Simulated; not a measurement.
Results of a calculation; reference values are marked as such.
Au3+, 76 electrons, occupied as [Kr] 4d10 4f14 5s2 5p4 5d8 6p2 (not the ground configuration). Level of theory: Dirac Kohn-Sham, exchange-only PBE, spin-unpolarised, spherical densities, finite nucleus; open shells are shared between the two j in proportion to 2j + 1; Fermi nuclear charge, rms radius 5.4371 fm (a radial shooting solver on a logarithmic mesh with Libxc functionals).

Radial electron density D(r) = 4 pi r^2 rho(r):

r (bohr)  D(r) (e/bohr)
0.001012          10.83
0.001383          17.03
0.001889          26.19
0.002581          39.10
0.003526          56.07
0.004817          76.17
0.006581          96.26
0.008991          110.8
0.01228           114.2
0.01678           106.9
0.02293           101.2
0.03132           113.9
0.04279           139.7
0.05845           144.1
0.07986           120.7
0.1091            121.3
0.149             136.7
0.2036            99.87
0.2782            75.72
0.38              89.18
0.5192            60.78
0.7093            28.41
0.969             18.97
1.324             11.01
1.808             4.417
2.471             1.715
3.375            0.5612
4.611           0.08437
6.3            0.003361

D(r) has 4 maxima, at r = 0.0114, 0.0518, 0.144, 0.374 bohr, and minima at 0.0224, 0.0930, 0.265 bohr, inside which lie 2.03, 11.08, 29.97 electrons.

The run behind this took 0.18 s (wall time) on one thread (processor not recorded).
